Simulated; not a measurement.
`[BH2][Zn][F]` + `CCC#CF` → `[BH2][Zn][CH2]C` + `FC#CF`  (formal exchange of groups at a Zn–F bond)

Isolated molecules relaxed with PBE0-D4/def2-TZVP; ΔE leaves out vibrations. CCSD(T)/CBS is the MP2 limit (def2-TZVPP, def2-QZVPP) plus CCSD(T) − MP2 in def2-TZVPP, frozen cores. This one scheme is used for every species. DFT in def2-TZVPP. B3LYP here is the variant with VWN-RPA as its local correlation; programs differ in this. Scalar relativity is left out up to krypton. One conformer a species, not always the lowest.

| level | ΔE (kJ/mol) |
| --- | --- |
| ωB97M-V | 267.9 |
| r2SCAN | 273.9 |
| B3LYP | 270.5 |
| HF/def2-TZVPP | 289.9 |
| MP2/def2-TZVPP | 279.1 |
| SCS-MP2/def2-QZVPP | 285.8 |
| HF/CBS(def2) | 295.4 |
| MP2/CBS(def2) | 288.5 |

What does CCSD(T)/CBS give? (Estimate.)

The program gave: +279.6 kJ/mol. The listed levels differ from it by -11.7, -5.7, -9.1, 10.3, -0.5, 6.2, 15.8, 8.9 kJ/mol.

Largest T1 diagnostic among the species: 0.016.

In def2-TZVPP, CCSD(T) changes the Hartree–Fock value by −19.6 kJ/mol (the triples alone add −2.9 kJ/mol) and MP2 by −10.8 kJ/mol. From PBE to PBE0 (25 % exact exchange), in def2-TZVPP and without D4, ΔE moves by +4.5 kJ/mol.

Wall times of runs on species here (4 to 11 atoms): PBE0-D4/def2-TZVPP single point (4 runs), 1.4 to 3.8 s each on 2 to 4 threads; CCSD(T)/def2-TZVPP single point (2 runs), 5.5 s to 3.3 min each on 2 threads. They ran on Arm Neoverse V1 or Arm Neoverse V2 (where recorded). Some hosts were shared with other jobs. The program was a development build.
